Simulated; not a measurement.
Task: All-electron atom: Cm LXIV in [Ar] 3d10 4s2 4p3. Method: Dirac Kohn-Sham, PBE, spin-unpolarised, spherical densities, finite nucleus; open shells fill j = l - 1/2 first; Fermi nuclear charge, rms radius 5.8153 fm; computed with a radial shooting solver on a logarithmic mesh with Libxc functionals. Some entries of the table are withheld. Estimate them.

orbital  occ.  eigenvalue (hartree)  <r> (bohr)
1s1/2       2             -4860.821     0.01281
2s1/2       2             -1037.615     0.05282
2p1/2       2             -1008.590         (1)
2p3/2       4             -833.8395         (2)
3s1/2       2             -364.4706      0.1358
3p1/2       2             -351.4795      0.1270
3p3/2       4             -309.1420      0.1450
3d3/2       4             -289.2657      0.1244
3d5/2       6             -280.7438      0.1296
4s1/2       2             -177.9146      0.2698
4p1/2       2                   (3)      0.2642
4p3/2       1                   (4)      0.2897
4d3/2       0                   (5)         (6)
4d5/2       0                   (7)         (8)
5s1/2       0             -105.1887      0.4523

Result: 
(1) 2p1/2 <r> (bohr): 0.04247
(2) 2p3/2 <r> (bohr): 0.05320
(3) 4p1/2 eigenvalue (hartree): -172.1241
(4) 4p3/2 eigenvalue (hartree): -157.4113
(5) 4d3/2 eigenvalue (hartree): -148.8093
(6) 4d3/2 <r> (bohr): 0.2752
(7) 4d5/2 eigenvalue (hartree): -145.7953
(8) 4d5/2 <r> (bohr): 0.2820

Time and hardware: the calculation behind this took 0.09 s on one thread (processor not recorded).
